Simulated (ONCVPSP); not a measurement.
Configuration tests for potassium (K) (ONCV)

```
Element                 : potassium
Generator               : ONCVPSP 4.0.1
Type                    : optimised norm-conserving Vanderbilt (ONCV)
Functional              : LDA (Perdew-Wang 92)
Relativity              : scalar-relativistic
Frozen core             : [Ne]
Valence charge          : 9
Reference configuration : 3s2 3p6 4s1
Partial waves           : 3s+4s: rc 2.35 bohr, ncon 4, nbas 7, qcut 6.4 1/bohr, 2 projectors; 3p: rc 1.70 bohr, ncon 3, nbas 6, qcut 8.1 1/bohr, 2 projectors, debl 3.9 Ha; d scattering state at 0.28 Ha: rc 2.45 bohr, ncon 4, nbas 8, qcut 4.6 1/bohr, 2 projectors, debl 0.9 Ha
Local potential         : polynomial inside 1.30 bohr (lpopt 2, dvloc0 0 Ha)
Core correction         : none
```

Energies are relative to the spin-unpolarised reference configuration 3s2 3p6 4s1; without spin polarisation the order of configurations can differ from experiment.

```
valence configuration  charge  ΔE all-electron (eV)  error AE − PS (meV)
          3s2 3p6 4s0      +1                 4.404                 -0.1
        3s2 3p6 4s0.5    +0.5                 1.708                  0.0
      3s2 3p6 4s0 4p1       0                 1.628                 +0.2
          3s2 3p5 4s1      +1                24.967                  +14
```

Levels in the configuration 3s2 3p6 4s0 4p1:

```
level  all-electron (eV)  pseudo (eV)
   3s            -36.686      -36.691
   3p            -20.318      -20.321
   4p             -1.410       -1.410
```

The ONCVPSP run behind this took 4 s (wall time) on one thread (processor not recorded).
